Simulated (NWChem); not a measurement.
System meant: CH5BF2O; SMILES of its parts CO.FBF

Input file for NWChem:

```
start job
memory heap 200 mb stack 900 mb global 1100 mb
geometry units angstroms noautoz
  B     -0.047045     0.828256     0.467997
  H      0.385154     1.213107     1.539019
  F      0.670286     1.173863    -0.639627
  F     -1.389053     0.832681     0.278172
  C     -0.065976    -1.641223    -0.550096
  O      0.271861    -0.851563     0.593473
  H      0.537084    -1.347108    -1.420615
  H     -1.123051    -1.437266    -0.752614
  H      0.071332    -2.704630    -0.312476
  H      1.203194    -0.959290     0.827901
end
basis spherical
  * library def2-svp
end
dft
  xc xpbe96 cpbe96
  iterations 4
  mulliken
end
task dft energy
```

End of the output:

```
    Atom       Charge   Shell Charges
 -----------   ------   -------------------------------------------------------
    1 B    5     5.28   1.96  0.49  0.26  1.38  0.65  0.54
    2 H    1     1.09   0.66  0.40  0.03
    3 F    9     9.02   1.98  0.99  0.72  3.21  2.12  0.01
    4 F    9     9.01   1.98  0.99  0.71  3.21  2.11  0.01
    5 C    6     5.93   1.96  0.58  0.31  1.85  1.12  0.11
    6 O    8     7.89   1.97  0.87  0.53  2.70  1.79  0.02
    7 H    1     0.97   0.64  0.26  0.07
    8 H    1     0.95   0.63  0.25  0.07
    9 H    1     0.97   0.64  0.26  0.07
   10 H    1     0.88   0.55  0.16  0.17

 center of mass
 --------------
 x =  -0.01291264 y =   0.19060149 z =  -0.00913768

 moments of inertia (a.u.)
 ------------------
         454.575470443828           0.000000000000          -0.000000000000
           0.000000000000         262.992679885308           0.000000000000
          -0.000000000000           0.000000000000         559.539329298927

     Multipole analysis of the density
     ---------------------------------

     L   x y z        total         alpha         beta         nuclear
     -   - - -        -----         -----         ----         -------
     0   0 0 0     -0.000000    -21.000000    -21.000000     42.000000

     1   1 0 0      0.409385      0.204692      0.204692      0.000000
     1   0 1 0     -1.830831     -0.915415     -0.915415      0.000000
     1   0 0 1      0.189083      0.094541      0.094541     -0.000000

     2   2 0 0    -23.005650    -57.047790    -57.047790     91.089930
     2   1 1 0     -1.058745     -0.146192     -0.146192     -0.766360
     2   1 0 1      1.505414     -0.180876     -0.180876      1.867167
     2   0 2 0    -19.627901   -114.373693   -114.373693    209.119486
     2   0 1 1     -0.332554     -4.174974     -4.174974      8.017393
     2   0 0 2    -20.759500    -35.781807    -35.781807     50.804114

 ------------------------------------------------------------------------
 dft energy failed                                                                                  0
 ------------------------------------------------------------------------
 ------------------------------------------------------------------------
  current input line :
    23: task dft energy
 ------------------------------------------------------------------------
 ------------------------------------------------------------------------
 This type of error is most commonly associated with calculations not reaching convergence criteria
 ------------------------------------------------------------------------
 For more information see the NWChem manual at https://nwchemgit.github.io

0:dft energy failed:Received an Error in Communication
```

Q: Can this run be used? If not, why, and what is the fix?

A: Convergence was not reached. Cause: the SCF was allowed too few iterations. This input runs:
```
start job
memory heap 200 mb stack 900 mb global 1100 mb
geometry units angstroms noautoz
  B     -0.047045     0.828256     0.467997
  H      0.385154     1.213107     1.539019
  F      0.670286     1.173863    -0.639627
  F     -1.389053     0.832681     0.278172
  C     -0.065976    -1.641223    -0.550096
  O      0.271861    -0.851563     0.593473
  H      0.537084    -1.347108    -1.420615
  H     -1.123051    -1.437266    -0.752614
  H      0.071332    -2.704630    -0.312476
  H      1.203194    -0.959290     0.827901
end
basis spherical
  B library def2-svp
  H library def2-svp
  F library def2-svp
  C library def2-svp
  O library def2-svp
end
dft
  xc xpbe96 cpbe96
  iterations 150
  mulliken
end
task dft energy
```
It converges to -340.34972 Ha (PBE/def2-SVP).
